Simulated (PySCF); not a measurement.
**Trend along the halogens: MK molecules**

HF with double-zeta basis sets in PySCF, for the lowest determinant that a PBE0 search found; no spin–orbit coupling. De refers to high-spin ground-configuration atoms. A positive dipole means M(−)K(+).

```
 M       basis  reference  state (unpaired electrons)  Re (Å)  ωe (cm⁻¹)  De (eV)  μ (D)
 F  x2c-SVPall        RHF      singlet (closed shell)   2.174        481     2.75   8.69
Cl    def2-SVP        RHF      singlet (closed shell)   2.710        289     3.08  10.46
Br  x2c-SVPall        RHF      singlet (closed shell)   2.888        218     2.89  11.10
 I    def2-SVP        RHF      singlet (closed shell)   3.149        176     2.63  12.10
At    def2-SVP        RHF      singlet (closed shell)   3.233        161     2.39  12.07
```

The shortest bond is that of KF (2.174 Å), the longest that of KAt (3.233 Å).

The rows differ in basis set, which adds steps of its own.

Down a group the atoms grow and get heavier, so bonds lengthen and wavenumbers fall; this series shows no clear exception.

These are scalar-relativistic numbers at best; spin–orbit coupling would shift them, the dissociation energy most. Where the molecule has an RHF reference, its open-shell atoms are computed with UHF. Hartree–Fock leaves out correlation, which carries a large part of most bond energies and some tenths to 1 eV of ionisation energies.
